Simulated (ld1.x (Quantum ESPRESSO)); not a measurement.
## Pseudopotential generation for titanium (Ti): TM, LDA (PZ), scalar-relativistic.

ld1.x (Quantum ESPRESSO) 7.5 was run on this input:

```
&input
   title='Ti', zed=22., rel=1, dft='PZ', iswitch=3,
   config='[Ar] 3d2 4s2 4p0',
   nld=3, rlderiv=3.40, eminld=-5.0, emaxld=5.0, deld=0.02
 /
 &inputp
   pseudotype=2, tm=.true., lloc=2,
   nlcc=.true., new_core_ps=.true., rcore=0.45,
   file_pseudopw='Ti.UPF', file_wfcaegen='ae.wfc', file_wfcncgen='nc.wfc', file_beta='beta', file_chi='chi'
 /
3
4S  1  0   2.00   0.00  3.15  3.15  0.0
3P  2  1   6.00   0.00  0.95  0.95  0.0
3D  3  2   2.00   0.00  1.60  1.60  0.0
 &test
   configts(1)='3p6 3d2 4s2 4p0'
 /
```

Command:

```bash
ld1.x < Ti.in > Ti.out
```

Output (shortened: banner, matrices, multipoles, cross overlaps and the repeated all-electron block are left out):

```
Program LD1 v.7.5
     --------------------------- All-electron run ----------------------------

     Ti
     scalar relativistic calculation

     atomic number is 22.00
     dft =PZ   lsd =0 sic =0 latt =0  beta=0.20 tr2=1.0E-14
     Exchange-correlation= PZ
                           (   1   1   0   0   0   0   0)
     mesh =1177 r(mesh) = 100.37945 a.u. xmin = -7.00 dx = 0.01250
     1 Ry =  13.60569312 eV, c = 137.03599908

     n l     nl                  e(Ry)          e(Ha)          e(eV)
     1 0     1S 1( 2.00)      -356.9155      -178.4578     -4856.0828
     2 0     2S 1( 2.00)       -39.3567       -19.6784      -535.4753
     2 1     2P 1( 6.00)       -32.6322       -16.3161      -443.9832
     3 0     3S 1( 2.00)        -4.5762        -2.2881       -62.2617
     3 1     3P 1( 6.00)        -2.8506        -1.4253       -38.7850
     3 2     3D 1( 2.00)        -0.3280        -0.1640        -4.4628
     4 0     4S 1( 2.00)        -0.3381        -0.1691        -4.6001
     4 1     4P 1( 0.00)        -0.1131        -0.0566        -1.5392

     final scf error:  9.3E-15 reached in  36 iterations

     Etot =   -1703.443259 Ry,    -851.721630 Ha,  -23176.526240 eV

     Ekin =    1716.818994 Ry,     858.409497 Ha,   23358.512381 eV
     Encl =   -4053.588407 Ry,   -2026.794204 Ha,  -55151.879919 eV
     Eh   =     713.394945 Ry,     356.697472 Ha,    9706.232691 eV
     Exc  =     -80.068791 Ry,     -40.034395 Ha,   -1089.391394 eV

     normalization and overlap integrals

     s(1S/1S) =  1.000000  <r> =   0.0697  <r2> =    0.0065  r(max) =   0.0455
     s(2S/2S) =  1.000000  <r> =   0.3259  <r2> =    0.1256  r(max) =   0.2682
     s(2P/2P) =  1.000000  <r> =   0.2904  <r2> =    0.1040  r(max) =   0.2196
     s(3S/3S) =  1.000000  <r> =   1.0090  <r2> =    1.1763  r(max) =   0.8685
     s(3P/3P) =  1.000000  <r> =   1.0878  <r2> =    1.3976  r(max) =   0.9016
     s(3D/3D) =  1.000000  <r> =   1.6119  <r2> =    3.5379  r(max) =   0.9719
     s(4S/4S) =  1.000000  <r> =   3.4831  <r2> =   14.0025  r(max) =   2.8834
     s(4P/4P) =  1.000000  <r> =   4.7748  <r2> =   26.8068  r(max) =   3.7960

     ------------------------ End of All-electron run ------------------------

     --------------------- Generating NC pseudopotential ---------------------

      Generating local pot.: lloc=2, matching radius rcloc =   1.6000

      Computing core charge for nlcc:

       r > 0.45 : true rho core
      Core charge pseudized with two Bessel functions
      Integrated core pseudo-charge :   9.43

      Wfc   4S  rcut= 3.187  Using Troullier-Martins method

      Wfc   3P  rcut= 0.960  Using Troullier-Martins method

     ------------------- End of pseudopotential generation -------------------

     Computing logarithmic derivative in   3.41346
     Computing logarithmic derivative in   3.41346
     Computing the partial wave expansion
     R is outside the sphere for l=    0 j= 0.00
     R is outside the sphere for l=    1 j= 0.00
       no projector for channel:   2

     ---------------------- Testing the pseudopotential ----------------------

     Ti
     scalar relativistic calculation

     atomic number is 22.00   valence charge is 10.00
     dft =PZ   lsd =0 sic =0 latt =0  beta=0.20 tr2=1.0E-14
     mesh =1177 r(mesh) = 100.37945 xmin = -7.00 dx = 0.01250

     n l     nl             e AE (Ry)        e PS (Ry)    De AE-PS (Ry)
     2 1     3P   1( 6.00)       -2.85064       -2.85069        0.00005
     3 2     3D   1( 2.00)       -0.32801       -0.32801       -0.00000
     1 0     4S   1( 2.00)       -0.33810       -0.33810        0.00000
     3 1     4P   1( 0.00)       -0.11313       -0.11082       -0.00231

     eps = 8.0E-15  iter = 24

     Etot =   -1703.443259 Ry,    -851.721630 Ha,  -23176.526240 eV
     Etotps =  -109.278699 Ry,     -54.639349 Ha,   -1486.812441 eV

     Ekin =      42.015658 Ry,      21.007829 Ha,     571.652155 eV
     Encl =    -181.484040 Ry,     -90.742020 Ha,   -2469.216153 eV
     Ehrt =      59.809420 Ry,      29.904710 Ha,     813.748611 eV
     Ecxc =     -46.230069 Ry,     -23.115035 Ha,    -628.992136 eV
     (Ecc =     -33.192892 Ry,     -16.596446 Ha,    -451.612298 eV)
     Epseu=      16.610332 Ry,       8.305166 Ha,     225.995081 eV

     ---------------------- End of pseudopotential test ----------------------
```

Note: ghost state, extra bound levels that the all-electron valence spectrum of the same l lacks: s at -165.8 eV. A true bound ghost makes a file unfit for plane-wave use.

Generation and configuration tests took about 2.6 s on one core of a shared server CPU.

Transferability test of the new file with ld1.x, input:

```
&input
   title='Ti', zed=22., rel=1, dft='PZ', iswitch=2,
   config='[Ar] 3d2 4s2 4p0'
 /
 &test
   file_pseudo='Ti.UPF', nconf=10,
   configts(1)='3p6 3d2 4s2 4p0',
   configts(2)='3p6 3d2 4s1 4p0',
   configts(3)='3p6 3d2 4s0 4p0',
   configts(4)='3p6 3d1 4s0 4p0',
   configts(5)='3p6 3d3 4s1 4p0',
   configts(6)='3p5 3d2 4s2 4p0',
   configts(7)='3p6 3d2 4s1.5 4p0',
   configts(8)='3p6 3d0 4s0 4p0',
   configts(9)='3p6 3d2 4s2 4p0', lsdts(9)=1,
   configts(10)='3p6 3d2 4s1 4p0', lsdts(10)=1
 /
```

```bash
ld1.x < Ti.test.in > Ti.test.out
```

Pseudopotential blocks of its output, shortened (energy terms left out; the distinct warnings before each block abridged to one line each):

```
     ---------------------- Testing the pseudopotential ----------------------

     n l     nl             e AE (Ry)        e PS (Ry)    De AE-PS (Ry)
     2 1     3P   1( 6.00)       -2.85064       -2.85069        0.00005
     3 2     3D   1( 2.00)       -0.32801       -0.32801       -0.00000
     1 0     4S   1( 2.00)       -0.33810       -0.33810        0.00000
     3 1     4P   1( 0.00)       -0.11313       -0.11082       -0.00231

     eps = 7.1E-15  iter = 24

     Etot =   -1703.443259 Ry,    -851.721630 Ha,  -23176.526240 eV
     Etotps =  -109.278699 Ry,     -54.639349 Ha,   -1486.812440 eV

     ---------------------- End of pseudopotential test ----------------------

          ---------------------- Testing the pseudopotential ----------------------

     n l     nl             e AE (Ry)        e PS (Ry)    De AE-PS (Ry)
     2 1     3P   1( 6.00)       -3.39212       -3.38600       -0.00612  !
     3 2     3D   1( 2.00)       -0.85556       -0.85182       -0.00375
     1 0     4S   1( 1.00)       -0.77914       -0.77957        0.00043
     3 1     4P   1( 0.00)       -0.49809       -0.49328       -0.00481

     eps = 1.5E-15  iter = 15

     Etot =   -1702.889395 Ry,    -851.444697 Ha,  -23168.990524 eV
     Etotps =  -108.724679 Ry,     -54.362339 Ha,   -1479.274615 eV
     dEtot_ae =       0.553865 Ry
     dEtot_ps =       0.554020 Ry,   Delta E=      -0.000155 Ry

     ---------------------- End of pseudopotential test ----------------------

          ---------------------- Testing the pseudopotential ----------------------

     n l     nl             e AE (Ry)        e PS (Ry)    De AE-PS (Ry)
     2 1     3P   1( 6.00)       -4.02502       -4.01448       -0.01054  !
     3 2     3D   1( 2.00)       -1.46451       -1.45900       -0.00551  !
     1 0     4S   1( 0.00)       -1.24472       -1.25041        0.00570  !
     3 1     4P   1( 0.00)       -0.90742       -0.90119       -0.00623  !

     eps = 2.9E-15  iter = 10

     Etot =   -1701.875119 Ry,    -850.937560 Ha,  -23155.190608 eV
     Etotps =  -107.708260 Ry,     -53.854130 Ha,   -1465.445539 eV
     dEtot_ae =       1.568140 Ry
     dEtot_ps =       1.570438 Ry,   Delta E=      -0.002298 Ry

     ---------------------- End of pseudopotential test ----------------------

          Warning: n=1, l=0 expected 0 nodes, found 1
     ---------------------- Testing the pseudopotential ----------------------

     n l     nl             e AE (Ry)        e PS (Ry)    De AE-PS (Ry)
     2 1     3P   1( 6.00)       -5.21228       -5.21096       -0.00133
     3 2     3D   1( 1.00)       -2.56755       -2.56331       -0.00425
     1 0     4S   1( 0.00)       -1.93342       -2.30338        0.36995  !
     3 1     4P   1( 0.00)       -1.52076       -1.50950       -0.01126  !

     eps = 8.3E-17  iter =  9

     Etot =   -1699.876720 Ry,    -849.938360 Ha,  -23128.000993 eV
     Etotps =  -105.714760 Ry,     -52.857380 Ha,   -1438.322589 eV
     dEtot_ae =       3.566540 Ry
     dEtot_ps =       3.563938 Ry,   Delta E=       0.002602 Ry

     ---------------------- End of pseudopotential test ----------------------

          ---------------------- Testing the pseudopotential ----------------------

     n l     nl             e AE (Ry)        e PS (Ry)    De AE-PS (Ry)
     2 1     3P   1( 6.00)       -2.61697       -2.60978       -0.00720  !
     3 2     3D   1( 3.00)       -0.15355       -0.15184       -0.00171
     1 0     4S   1( 1.00)       -0.28524       -0.28832        0.00307
     3 1     4P   1( 0.00)       -0.08777       -0.08648       -0.00129

     eps = 8.2E-15  iter = 16

     Etot =   -1703.365379 Ry,    -851.682689 Ha,  -23175.466620 eV
     Etotps =  -109.197933 Ry,     -54.598966 Ha,   -1485.713563 eV
     dEtot_ae =       0.077881 Ry
     dEtot_ps =       0.080766 Ry,   Delta E=      -0.002885 Ry

     ---------------------- End of pseudopotential test ----------------------

          BEWARE! Errors in PS-KS equations
     Warning: n=2, l=1 expected 0 nodes, found 1
     Warning: n=3, l=1 expected 1 nodes, found 2
     Warning: n=3, l=2 expected 0 nodes, found 1
     ---------------------- Testing the pseudopotential ----------------------

     n l     nl             e AE (Ry)        e PS (Ry)    De AE-PS (Ry)
     2 1     3P   1( 5.00)       -3.87969       -0.01324       -3.86646  !
     3 2     3D   1( 2.00)       -1.25759       -0.00000       -1.25759  !
     1 0     4S   1( 2.00)       -0.90402       -0.00210       -0.90192  !
     3 1     4P   1( 0.00)       -0.58504       -0.58504        0.00000

     eps = 1.5E-15  iter = 85

     Etot =   -1700.098482 Ry,    -850.049241 Ha,  -23131.018224 eV
     Etotps =   -34.510182 Ry,     -17.255091 Ha,    -469.534945 eV
     dEtot_ae =       3.344777 Ry
     dEtot_ps =      74.768517 Ry,   Delta E=     -71.423739 Ry

     ---------------------- End of pseudopotential test ----------------------

          ---------------------- Testing the pseudopotential ----------------------

     n l     nl             e AE (Ry)        e PS (Ry)    De AE-PS (Ry)
     2 1     3P   1( 6.00)       -3.10813       -3.10532       -0.00281
     3 2     3D   1( 2.00)       -0.57967       -0.57793       -0.00174
     1 0     4S   1( 1.50)       -0.55155       -0.55161        0.00007
     3 1     4P   1( 0.00)       -0.29736       -0.29386       -0.00350

     eps = 5.2E-15  iter = 14

     Etot =   -1703.221555 Ry,    -851.610778 Ha,  -23173.509799 eV
     Etotps =  -109.056969 Ry,     -54.528485 Ha,   -1483.795653 eV
     dEtot_ae =       0.221704 Ry
     dEtot_ps =       0.221730 Ry,   Delta E=      -0.000025 Ry

     ---------------------- End of pseudopotential test ----------------------

          ---------------------- Testing the pseudopotential ----------------------

     n l     nl             e AE (Ry)        e PS (Ry)    De AE-PS (Ry)
     2 1     3P   1( 6.00)       -6.57151       -6.57871        0.00720  !
     3 2     3D   1( 0.00)       -3.86064       -3.85161       -0.00903  !
     1 0     4S   1( 0.00)       -2.71980       -2.71980        0.00000
     3 1     4P   1( 0.00)       -2.23967       -2.22420       -0.01547  !

     eps = 4.7E-16  iter =  9

     Etot =   -1696.676934 Ry,    -848.338467 Ha,  -23084.465691 eV
     Etotps =  -102.520613 Ry,     -51.260307 Ha,   -1394.864001 eV
     dEtot_ae =       6.766326 Ry
     dEtot_ps =       6.758086 Ry,   Delta E=       0.008240 Ry

     ---------------------- End of pseudopotential test ----------------------

          ---------------------- Testing the pseudopotential ----------------------

     n l     nl             e AE (Ry)        e PS (Ry)    De AE-PS (Ry)
     2 1     3P   1( 3.00)       -2.89215       -2.89424        0.00209
     3 2     3D   1( 2.00)       -0.36504       -0.36611        0.00108
     1 0     4S   1( 1.00)       -0.35225       -0.35220       -0.00005
     3 1     4P   1( 0.00)       -0.11993       -0.11731       -0.00262
     2 1     3P   2( 3.00)       -2.77717       -2.77189       -0.00529  !
     3 2     3D   2( 0.00)       -0.26671       -0.26367       -0.00303
     1 0     4S   2( 1.00)       -0.31811       -0.31817        0.00006
     3 1     4P   2( 0.00)       -0.10441       -0.10231       -0.00211

     eps = 9.6E-15  iter = 20

     Etot =   -1703.492534 Ry,    -851.746267 Ha,  -23177.196651 eV
     Etotps =  -109.330075 Ry,     -54.665038 Ha,   -1487.511452 eV
     dEtot_ae =      -0.049274 Ry
     dEtot_ps =      -0.051376 Ry,   Delta E=       0.002102 Ry

     ---------------------- End of pseudopotential test ----------------------

          ---------------------- Testing the pseudopotential ----------------------

     n l     nl             e AE (Ry)        e PS (Ry)    De AE-PS (Ry)
     2 1     3P   1( 3.00)       -3.43840       -3.43422       -0.00418
     3 2     3D   1( 2.00)       -0.90262       -0.90005       -0.00257
     1 0     4S   1( 1.00)       -0.81733       -0.81751        0.00018
     3 1     4P   1( 0.00)       -0.52682       -0.52131       -0.00551  !
     2 1     3P   2( 3.00)       -3.31064       -3.29996       -0.01068  !
     3 2     3D   2( 0.00)       -0.76977       -0.76268       -0.00709  !
     1 0     4S   2( 0.00)       -0.68997       -0.69045        0.00048
     3 1     4P   2( 0.00)       -0.42418       -0.42004       -0.00414

     eps = 7.4E-15  iter = 18

     Etot =   -1702.980841 Ry,    -851.490421 Ha,  -23170.234717 eV
     Etotps =  -108.818355 Ry,     -54.409178 Ha,   -1480.549145 eV
     dEtot_ae =       0.462418 Ry
     dEtot_ps =       0.460344 Ry,   Delta E=       0.002075 Ry

     ---------------------- End of pseudopotential test ----------------------
```
